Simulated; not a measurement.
## Loss of H2O: GaH(CH3)2(OH2) → GaH(CH3)2 + H2O

Species: GaH(CH3)2(OH2), singlet; GaH(CH3)2, singlet; H2O (water) `O`, singlet. 

Shapes, held fixed at every level: PBE0-D4/def2-TZVP. Flexible molecules stand in one conformer, not always the lowest. Programs: an electronic-structure code. Electronic energies: no zero-point or thermal term.

```
                level                    kind  ΔE (kJ/mol)  less CCSD(T)/def2-TZVPP core time (sum over the molecules)
 r2SCAN-D4/def2-TZVPP                meta-GGA        +59.1                     +1.9                               29 s
r2SCAN0-D4/def2-TZVPP           global hybrid        +59.0                     +1.8                               29 s
   wB97X-V/def2-TZVPP  range-separated hybrid        +55.1                     -2.1                               45 s
    B2PLYP/def2-TZVPP           double hybrid        +48.1                     -9.1                               31 s
         MP2/def2-SVP     perturbation theory        +74.5                    +17.3                                  –
       MP2/def2-TZVPP     perturbation theory        +57.3                     +0.1                                  –
     CCSD(T)/def2-SVP   coupled cluster or CI        +73.3                    +16.1                               44 s
   CCSD(T)/def2-TZVPP   coupled cluster or CI        +57.2                      0.0                             18 min
```

The highest level, CCSD(T)/def2-TZVPP, gives ΔE = +57.2 kJ/mol; the levels span +48.1 to +74.5. The column of differences is taken from that level and isn't an error. No measured value is set beside it here. Relativity is left out for Ga. Outer-core shells of Ga are correlated in most correlated rows, in sets that cover them unevenly. Core time is wall time times threads, on shared x86 and Arm servers, and rough.

Timing: 20 timed runs behind this (inputs of 3 to 13 atoms) took 0.15 s to 4.4 min of wall time each (median 3.8 s), on 2 to 4 threads of Arm Neoverse V2 (where recorded). For example: r2SCAN-D4/def2-TZVPP single point (3 runs), 0.45 to 5.5 s each; CCSD(T)/def2-SVP single point (3 runs), 0.15 to 9 s each; wB97X-V/def2-TZVPP single point (3 runs), 0.5 to 8 s each; PBE0-D4/def2-TZVP vibrational analysis (2 runs), 0.8 s to 3.1 min each. This isn't a like-for-like benchmark. Some hosts were shared, and the program was a development build.
